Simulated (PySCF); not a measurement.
B2 (SMILES [B][B]), triplet, at the geometry optimised at the base level. Base run: PBE/STO-3G, frequencies in PySCF.

PySCF was given this input:
```python
from pyscf import gto, scf, dft
from pyscf.hessian import thermo

mol = gto.M(
    atom='''
B    -0.000000   -0.000000   -0.779845
B     0.000000    0.000000    0.779845
''',
    basis='sto-3g',
    charge=0,
    spin=2,
    verbose=3,
)

mf = dft.UKS(mol)
mf.xc = 'pbe'
mf.kernel()
hess = mf.Hessian().kernel()
freq = thermo.harmonic_analysis(mf.mol, hess)
thermo.dump_normal_mode(mf.mol, freq)
th = thermo.thermo(mf, freq['freq_au'], 298.15, 101325)
thermo.dump_thermo(mf.mol, th)
```

Variants of this job, named by their change:

| change | lowest frequency (cm⁻¹, imaginary negative) | highest frequency (cm⁻¹) | ZPE (kcal/mol) | G - E (kcal/mol) | S (cal/mol/K) | symmetry number |
|---|---|---|---|---|---|---|
| base | 1251 | 1251 | 1.79 | -10.47 | 48.1 | 2 |
| temperature (K) = 400 | 1251 | 1251 | 1.79 | -15.48 | 50.2 | 2 |
| grids.level = 1 | 1249 | 1249 | 1.79 | -10.47 | 48.1 | 2 |
| pressure (Pa) = 100 | 1251 | 1251 | 1.79 | -14.57 | 61.8 | 2 |
| temperature (K) = 200 | 1251 | 1251 | 1.79 | -5.88 | 45.3 | 2 |
| basis, same geometry = def2-TZVP | 1180 | 1180 | 1.69 | -10.57 | 48.1 | 2 |
| rotations projected out = off | -10 | 1251 | 1.79 | -10.47 | 48.1 | 2 |
| geometry = the start, not optimised at this level | 1769 | 1769 | 2.53 | -9.60 | 47.6 | 2 |
| basis, same geometry = cc-pVDZ | 1219 | 1219 | 1.74 | -10.51 | 48.1 | 2 |

Harmonic values, unscaled, for an ideal gas; the base geometry was optimised at the base level, and rows that don't name a geometry use it.

Open shells are given as the SCF converged; they aren't shown to be the lowest states, and a large step between rows can be another state.
